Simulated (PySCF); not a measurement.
BiF$_{2}$, charge +1, singlet, geometry from GFN2-xTB (such geometries of metal compounds can be far from the true shape) (core potentials on Bi).

Here is a job for PySCF.
```python
from pyscf import gto, scf, dft, solvent

mol = gto.Mole()
mol.atom = '''
    Bi    0.18932082    0.11796992    0.11312715
    F    -1.01058141    0.49679549   -1.37668302
    F    -0.73537727   -1.58474032    0.33339926
'''
mol.basis = 'def2-svp'
mol.ecp = {'Bi': 'def2-svp'}
mol.charge = 1
mol.verbose = 4
mol.build()

mf = dft.RKS(mol)
mf.xc = 'b3lyp'
mf = mf.PCM()
mf.with_solvent.method = 'IEF-PCM'
mf.with_solvent.eps = 1.8819
mf.with_solvent.lebedev_order = 41
mf.kernel()
```

Problem. What is the computed HOMO energy (B3LYP/def2-SVP, IEF-PCM(n-hexane) (PySCF))?

Solution. -14.24 eV

Problem. Estimate the Mulliken (on the basis functions themselves) charges in atom order that B3LYP/def2-SVP, IEF-PCM(n-hexane) returns for this input.

Solution. Bi1 1.71, F2 -0.36, F3 -0.36

Problem. Give the nuclear repulsion energy at the level B3LYP/def2-SVP, IEF-PCM(n-hexane).

Solution. 128.1726 Eh

Problem. Estimate the number of basis functions that B3LYP/def2-SVP, IEF-PCM(n-hexane) returns for this input.

Solution. 54

Problem. Give the total energy at the level B3LYP/def2-SVP, IEF-PCM(n-hexane).

Solution. -413.9935 Eh

Problem. Predict the HOMO-LUMO gap from B3LYP/def2-SVP, IEF-PCM(n-hexane).

Solution. 5.94 eV
